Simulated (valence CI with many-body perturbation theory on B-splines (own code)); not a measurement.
## Es34+: calculated level list

Computed by relativistic CI+MBPT: five valence electrons over a frozen Dirac-Fock core [Kr] 4d10 4f14, radial functions for each j: 11 s, 11 p, 10 d, 8 f, 5 g, 2 h, with the one-electron correlation potential Σ1 (screened to all orders), the two-electron term Σ2, the three-electron term Σ3, Breit, model QED; selected single and double excitations, second order for the rest, scaled by the run's own slope (own B-spline code, finite nucleus).

No measured spectrum was set against this ion. As an estimate, large intervals hold to a few tenths of a per cent, small ones and those within an open d or f shell to about a per cent. Among the levels kept, up to 260 cm⁻¹ of a level comes from second order outside the variational space, and about a tenth of that is noise between levels of different J, which matters for small intervals. The list stops below the first excitations out of the core.

Levels 1 to 10 of 10, with energies above the lowest level, (5s^2 5p1/2^2 5p3/2) J=3/2. "Leading %" is the weight of the configuration and term that name the level; weights of strongly mixed levels are sums over their largest components and can fall short. In the jj column 3d3/2^4 stands for four electrons in 3d with j = 3/2. Lifetimes count E1, E2, E3, M1 and M2 decay at the calculated energies, and are blank where another channel may lead or the interval is too uncertain; long ones can be off by a factor of two.

```json
{"No.": "1", "Configuration": "5s2 5p3", "Term": "2P°", "J": "3/2", "E (cm⁻¹)": "0", "Leading %": "48", "Lifetime": "", "Second component": "27 % 5s2 5p3 2D°", "g": "1.349", "Leading jj": "5s^2 5p1/2^2 5p3/2 (100 %)"}
{"No.": "2", "Configuration": "5s2 5p3", "Term": "4S°", "J": "3/2", "E (cm⁻¹)": "885950", "Leading %": "55", "Lifetime": "78.8 ns", "Second component": "44 % 5s2 5p3 2D°", "g": "1.462", "Leading jj": "5s^2 5p1/2 5p3/2^2 (99 %)"}
{"No.": "3", "Configuration": "5s2 5p3", "Term": "2D°", "J": "5/2", "E (cm⁻¹)": "915990", "Leading %": "99", "Lifetime": "226 ns", "Second component": "", "g": "1.197", "Leading jj": "5s^2 5p1/2 5p3/2^2 (99 %)"}
{"No.": "4", "Configuration": "5s2 5p3", "Term": "2P°", "J": "1/2", "E (cm⁻¹)": "955190", "Leading %": "99", "Lifetime": "111 ns", "Second component": "", "g": "0.661", "Leading jj": "5s^2 5p1/2 5p3/2^2 (99 %)"}
{"No.": "5", "Configuration": "5s2 5p2 5d", "Term": "2D", "J": "3/2", "E (cm⁻¹)": "1020500", "Leading %": "41", "Lifetime": "34.2 ps", "Second component": "34 % 5s2 5p2 5d 4F", "g": "0.788", "Leading jj": "5s^2 5p1/2^2 5d3/2 (99 %)"}
{"No.": "6", "Configuration": "5s2 5p2 5d", "Term": "2D", "J": "5/2", "E (cm⁻¹)": "1221300", "Leading %": "33", "Lifetime": "2.94 ps", "Second component": "20 % 5s2 5p2 5d 4D", "g": "1.207", "Leading jj": "5s^2 5p1/2^2 5d5/2 (97 %)"}
{"No.": "7", "Configuration": "5s 5p4", "Term": "4P", "J": "5/2", "E (cm⁻¹)": "1550300", "Leading %": "68", "Lifetime": "3.97 ps", "Second component": "28 % 5s 5p4 2D", "g": "1.470", "Leading jj": "5s 5p1/2^2 5p3/2^2 (96 %)"}
{"No.": "8", "Configuration": "5s 5p4", "Term": "2S", "J": "1/2", "E (cm⁻¹)": "1633700", "Leading %": "61", "Lifetime": "2.07 ps", "Second component": "26 % 5s 5p4 4P", "g": "2.062", "Leading jj": "5s 5p1/2^2 5p3/2^2 (95 %)"}
{"No.": "9", "Configuration": "5s 5p4", "Term": "2P", "J": "3/2", "E (cm⁻¹)": "1641300", "Leading %": "45", "Lifetime": "1.02 ps", "Second component": "34 % 5s 5p4 2D", "g": "1.184", "Leading jj": "5s 5p1/2^2 5p3/2^2 (93 %)"}
{"No.": "10", "Configuration": "5s2 5p3", "Term": "2P°", "J": "3/2", "E (cm⁻¹)": "1847000", "Leading %": "51", "Lifetime": "26.2 ns", "Second component": "28 % 5s2 5p3 2D°", "g": "1.315", "Leading jj": "5s^2 5p3/2^3 (99 %)"}
```

The ionisation energy to 5s2 5p2 3P_0 of the next ion comes out as 1169.8 eV (NIST: 1180 ± 60 eV (theoretical)). All 10 levels together are meant to be complete up to 1875900 cm⁻¹.

Run time: a run of the calculation behind this needed 2.4 min (wall time) on one thread of Arm Neoverse V1. The host was shared with other jobs.
